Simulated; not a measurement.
The numbers below are computed, except where a source is named.
Initial-state core-level shifts of the mendelevium ion Md+ when its valence configuration changes from [Rn] 5f13 7s1. Code: a radial shooting solver on a logarithmic mesh with Libxc functionals. Model: Dirac Kohn-Sham, BLYP, spin-unpolarised, spherical densities, point nucleus; open shells are shared between the two j in proportion to 2j + 1. Shifts are changes of the shell-averaged eigenvalues in eV (positive: less bound).

| valence | 2p | 3s | 4f | 5d |
|---|---|---|---|---|
| 5f13.5 7s0.5 | +3.065 | +3.193 | +3.202 | +3.082 |
| 5f13 6d1 | +0.694 | +0.685 | +0.687 | +0.725 |
| 5f12 7s2 | -6.931 | -7.246 | -7.243 | -6.873 |
| 5f12 7s1 7p1 | -8.651 | -8.956 | -8.954 | -8.589 |
| 5f13 7p1 | -1.728 | -1.714 | -1.716 | -1.730 |
| 5f12.5 7s1.5 | -3.349 | -3.497 | -3.500 | -3.337 |
| 5f12 6d1 7s1 | -5.744 | -6.075 | -6.073 | -5.667 |
| 5f11 7s1 7p2 | -17.993 | -18.675 | -18.636 | -17.707 |
| 5f11 6d2 7s1 | -11.725 | -12.460 | -12.432 | -11.455 |

Run times: 10 timed runs behind this took 0.21 to 0.24 s of wall time each (median 0.23 s), on one thread (processor not recorded).
